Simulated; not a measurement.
# Nudged elastic band run: ClH3O2Si

Input:

```yaml
crystal:
  periodic: [false, false, false]
  atoms:
    - { symbol: Si, position_ang: [-0.10409, 0.027982, 0.408584] }
    - { symbol: H, position_ang: [-0.024509, 0.253168, 1.861867] }
    - { symbol: Cl, position_ang: [1.832751, -0.245239, -0.313683] }
    - { symbol: O, position_ang: [-0.812478, 1.368082, -0.228492] }
    - { symbol: H, position_ang: [-1.062362, 1.340559, -1.160509] }
    - { symbol: O, position_ang: [-0.978662, -1.307458, -0.023022] }
    - { symbol: H, position_ang: [-0.501149, -2.133496, -0.162046] }
basis:
  gaussian: { orbitals: def2-SVP }
hamiltonian:
  xc: b3lyp
  dispersion: d4
neb:
  order_check: false
  images: 7
  f_tol: 0.03
  max_iterations: 60
  final_atoms:
    - { symbol: Si, position_ang: [-0.43110262, 0.13635471, -0.04715344] }
    - { symbol: H, position_ang: [1.83909984, 0.04032601, 1.13666013] }
    - { symbol: Cl, position_ang: [2.95451762, -0.30219768, 1.7212462] }
    - { symbol: O, position_ang: [-1.33619135, 1.40671073, -0.60896173] }
    - { symbol: H, position_ang: [-2.17815197, 1.20973606, -1.0496075] }
    - { symbol: O, position_ang: [-1.40722435, -1.15034137, -0.49516609] }
    - { symbol: H, position_ang: [-1.09144616, -2.03699045, -0.27431856] }
  initial_path:
    images:
      - { positions_ang: [[-0.10409, 0.027982, 0.408584], [-0.024509, 0.253168, 1.861867], [1.832751, -0.245239, -0.313683], [-0.812478, 1.368082, -0.228492], [-1.062362, 1.340559, -1.160509], [-0.978662, -1.307458, -0.023022], [-0.501149, -2.133496, -0.162046]] }
      - { positions_ang: [[-0.07771821, 0.02083715, 0.30773984], [0.13889317, 0.19005038, 1.78187149], [1.93779577, -0.1850355, -0.08401447], [-0.80286097, 1.36880714, -0.31497299], [-1.22852118, 1.29087406, -1.07491997], [-0.92897916, -1.32329524, -0.15968825], [-0.68910842, -2.05863999, -0.07331665]] }
      - { positions_ang: [[-0.05134643, 0.0136923, 0.20689567], [0.30229534, 0.12693276, 1.70187598], [2.04284053, -0.124832, 0.14565407], [-0.79324394, 1.36953228, -0.40145399], [-1.39468036, 1.24118912, -0.98933093], [-0.87929632, -1.33913248, -0.29635451], [-0.87706783, -1.98378398, 0.01541271]] }
      - { positions_ang: [[-0.02497464, 0.00654745, 0.10605151], [0.46569752, 0.06381514, 1.62188047], [2.1478853, -0.0646285, 0.3753226], [-0.7836269, 1.37025743, -0.48793498], [-1.56083954, 1.19150417, -0.9037419], [-0.82961348, -1.35496972, -0.43302076], [-1.06502725, -1.90892797, 0.10414206]] }
      - { positions_ang: [[0.00139714, -0.0005974, 0.00520735], [0.62909969, 0.00069752, 1.54188496], [2.25293006, -0.004425, 0.60499113], [-0.77400987, 1.37098257, -0.57441597], [-1.72699871, 1.14181923, -0.81815287], [-0.77993064, -1.37080696, -0.56968701], [-1.25298666, -1.83407196, 0.19287141]] }
      - { positions_ang: [[-0.1067278, 0.03364062, -0.00788285], [0.93159973, 0.01060464, 1.44057875], [2.42832695, -0.07886817, 0.8840549], [-0.91455524, 1.37991461, -0.58305241], [-1.83978703, 1.15879844, -0.87601653], [-0.93675407, -1.31569056, -0.55105678], [-1.21260154, -1.88480158, 0.07607392]] }
      - { positions_ang: [[-0.21485274, 0.06787865, -0.02097305], [1.23409977, 0.02051176, 1.33927255], [2.60372384, -0.15331134, 1.16311866], [-1.05510061, 1.38884665, -0.59168885], [-1.95257534, 1.17577765, -0.93388019], [-1.09357749, -1.26057417, -0.53242655], [-1.17221641, -1.9355312, -0.04072357]] }
      - { positions_ang: [[-0.32297768, 0.10211668, -0.03406325], [1.5365998, 0.03041889, 1.23796634], [2.77912073, -0.22775451, 1.44218243], [-1.19564598, 1.39777869, -0.60032529], [-2.06536365, 1.19275685, -0.99174384], [-1.25040092, -1.20545777, -0.51379632], [-1.13183129, -1.98626083, -0.15752107]] }
      - { positions_ang: [[-0.43110262, 0.13635471, -0.04715344], [1.83909984, 0.04032601, 1.13666013], [2.95451762, -0.30219768, 1.7212462], [-1.33619135, 1.40671073, -0.60896173], [-2.17815197, 1.20973606, -1.0496075], [-1.40722435, -1.15034137, -0.49516609], [-1.09144616, -2.03699045, -0.27431856]] }
```

Command:

```bash
$ dft run input.yaml --threads 1 --pin off --max-ram 2048MiB --backend cpu --events-out ev --progress --plain --runs-dir out
```

Output, in part (warnings, iteration lines, the closing report on the highest movable image, with atoms numbered from 0):

```
NEB end point (image 0): max|allowed force component| = 1.267e-2 eV/Å (the criterion of neb.relax_end_points is 1.000e-2)
NEB end point (image 8): max|allowed force component| = 1.473e-2 eV/Å (the criterion of neb.relax_end_points is 1.000e-2)
NEB iter   1: max|band force component| = 3.119e1 eV/Å  barrier→ = 4.3090 eV  barrier← = 2.0592 eV  Δτ_max = 0.2000 Å  (224 SCF iters)
NEB iter   2: max|band force component| = 1.199e0 eV/Å  barrier→ = 3.3921 eV  barrier← = 1.1423 eV  Δτ_max = 0.1948 Å  (202 SCF iters)
NEB iter   3: max|band force component| = 1.684e0 eV/Å  barrier→ = 3.0072 eV  barrier← = 0.7574 eV  Δτ_max = 0.1003 Å  (186 SCF iters)
NEB iter   4: max|band force component| = 2.438e0 eV/Å  barrier→ = 2.8672 eV  barrier← = 0.6174 eV  Δτ_max = 0.0506 Å  (181 SCF iters)
NEB iter   5: max|band force component| = 6.269e-1 eV/Å  barrier→ = 2.8841 eV  barrier← = 0.6343 eV  Δτ_max = 0.0995 Å  (175 SCF iters)
NEB iter   6: max|band force component| = 5.864e-1 eV/Å  barrier→ = 2.9130 eV  barrier← = 0.6632 eV  Δτ_max = 0.1009 Å  (186 SCF iters)
NEB iter   7: max|band force component| = 1.038e0 eV/Å  barrier→ = 2.9417 eV  barrier← = 0.6919 eV  Δτ_max = 0.0501 Å  (189 SCF iters)
NEB iter   8: max|band force component| = 5.224e-1 eV/Å  barrier→ = 2.9081 eV  barrier← = 0.6583 eV  Δτ_max = 0.0503 Å  (174 SCF iters)
NEB iter   9: max|band force component| = 5.063e-1 eV/Å  barrier→ = 2.8550 eV  barrier← = 0.6051 eV  CI = image 4  Δτ_max = 0.0503 Å  (172 SCF iters)
NEB iter  10: max|band force component| = 2.914e-1 eV/Å  barrier→ = 2.8738 eV  barrier← = 0.6240 eV  CI = image 4  Δτ_max = 0.0502 Å  (171 SCF iters)
NEB iter  11: max|band force component| = 2.297e-1 eV/Å  barrier→ = 2.8634 eV  barrier← = 0.6136 eV  CI = image 4  Δτ_max = 0.0504 Å  (168 SCF iters)
NEB iter  12: max|band force component| = 1.535e-1 eV/Å  barrier→ = 2.8512 eV  barrier← = 0.6014 eV  CI = image 4  Δτ_max = 0.0981 Å  (170 SCF iters)
NEB iter  13: max|band force component| = 3.587e-1 eV/Å  barrier→ = 2.8401 eV  barrier← = 0.5903 eV  CI = image 4  Δτ_max = 0.0504 Å  (175 SCF iters)
NEB iter  14: max|band force component| = 1.221e-1 eV/Å  barrier→ = 2.8351 eV  barrier← = 0.5853 eV  CI = image 4  Δτ_max = 0.0311 Å  (169 SCF iters)
NEB iter  15: max|band force component| = 9.562e-2 eV/Å  barrier→ = 2.8334 eV  barrier← = 0.5835 eV  CI = image 4  Δτ_max = 0.0199 Å  (165 SCF iters)
NEB iter  16: max|band force component| = 4.661e-2 eV/Å  barrier→ = 2.8329 eV  barrier← = 0.5831 eV  CI = image 4  Δτ_max = 0.0977 Å  (164 SCF iters)
NEB iter  17: max|band force component| = 1.355e0 eV/Å  barrier→ = 2.8325 eV  barrier← = 0.5827 eV  CI = image 4  Δτ_max = 0.0505 Å  (170 SCF iters)
NEB iter  18: max|band force component| = 2.816e-1 eV/Å  barrier→ = 2.8323 eV  barrier← = 0.5825 eV  CI = image 4  Δτ_max = 0.1024 Å  (170 SCF iters)
NEB iter  19: max|band force component| = 1.880e-1 eV/Å  barrier→ = 2.8321 eV  barrier← = 0.5823 eV  CI = image 4  Δτ_max = 0.1009 Å  (172 SCF iters)
NEB iter  20: max|band force component| = 7.771e-1 eV/Å  barrier→ = 2.8321 eV  barrier← = 0.5823 eV  CI = image 4  Δτ_max = 0.0502 Å  (166 SCF iters)
NEB iter  21: max|band force component| = 9.719e-2 eV/Å  barrier→ = 2.8321 eV  barrier← = 0.5823 eV  CI = image 4  Δτ_max = 0.0261 Å  (152 SCF iters)
NEB iter  22: max|band force component| = 2.040e-2 eV/Å  barrier→ = 2.8321 eV  barrier← = 0.5823 eV  CI = image 4  Δτ_max = 0.0000 Å  (316 SCF iters)
Total energy: -24535.61909096 eV, -901.6673707529 hartree
Atom 0 at    -0.538674     0.107501     0.546166 Å, force     0.000589    -0.000022     0.001276 eV/Å
Atom 1 at     0.811164     0.106592     1.388133 Å, force    -0.000163     0.000162    -0.001765 eV/Å
Atom 2 at     2.116467    -0.230968     0.388514 Å, force    -0.000628     0.000240     0.000682 eV/Å
Atom 3 at    -0.990879     1.399225    -0.360884 Å, force    -0.000186    -0.001255    -0.000377 eV/Å
Atom 4 at    -1.282438     1.230496    -1.269554 Å, force     0.000377     0.001093    -0.000005 eV/Å
Atom 5 at    -1.058906    -1.223761    -0.285080 Å, force     0.000315     0.000007     0.000600 eV/Å
Atom 6 at    -0.707234    -2.085486    -0.024596 Å, force    -0.000304    -0.000225    -0.000409 eV/Å
Dipole moment:    -0.611450    -0.264621    -0.050747 e Å
```

It converged. Neighbouring images differ by up to 1.4 eV, so the band resolves the path poorly. A vibrational analysis at the climbing image gives one clearly imaginary mode, 880i cm⁻¹: a first-order saddle point. The orbitals stay closed-shell, which can raise the energy where a bond breaks towards radicals; this wasn't checked here.

Final band (atoms are numbered from 1 in the order of the input):

```json
{"image": "0", "path coordinate (Å)": "0.00", "energy (eV)": "0.00", "Si1–H2 (Å)": "1.47", "Si1–Cl3 (Å)": "2.09", "H2–Cl3 (Å)": "2.90"}
{"image": "1", "path coordinate (Å)": "0.40", "energy (eV)": "0.07", "Si1–H2 (Å)": "1.47", "Si1–Cl3 (Å)": "2.09", "H2–Cl3 (Å)": "2.72"}
{"image": "2", "path coordinate (Å)": "0.81", "energy (eV)": "0.72", "Si1–H2 (Å)": "1.45", "Si1–Cl3 (Å)": "2.17", "H2–Cl3 (Å)": "2.34"}
{"image": "3", "path coordinate (Å)": "1.21", "energy (eV)": "2.11", "Si1–H2 (Å)": "1.46", "Si1–Cl3 (Å)": "2.41", "H2–Cl3 (Å)": "2.00"}
{"image": "4", "path coordinate (Å)": "1.61", "energy (eV)": "2.83", "Si1–H2 (Å)": "1.59", "Si1–Cl3 (Å)": "2.68", "H2–Cl3 (Å)": "1.68"}
{"image": "5", "path coordinate (Å)": "2.32", "energy (eV)": "2.32", "Si1–H2 (Å)": "2.26", "Si1–Cl3 (Å)": "3.23", "H2–Cl3 (Å)": "1.32"}
{"image": "6", "path coordinate (Å)": "3.04", "energy (eV)": "2.27", "Si1–H2 (Å)": "2.55", "Si1–Cl3 (Å)": "3.58", "H2–Cl3 (Å)": "1.30"}
{"image": "7", "path coordinate (Å)": "3.75", "energy (eV)": "2.26", "Si1–H2 (Å)": "2.53", "Si1–Cl3 (Å)": "3.75", "H2–Cl3 (Å)": "1.30"}
{"image": "8", "path coordinate (Å)": "4.46", "energy (eV)": "2.25", "Si1–H2 (Å)": "2.56", "Si1–Cl3 (Å)": "3.84", "H2–Cl3 (Å)": "1.31"}
```

Run time: 6.6 min on 1 thread of Arm Neoverse V1, with other jobs on the host, peak memory 0.17 GiB.
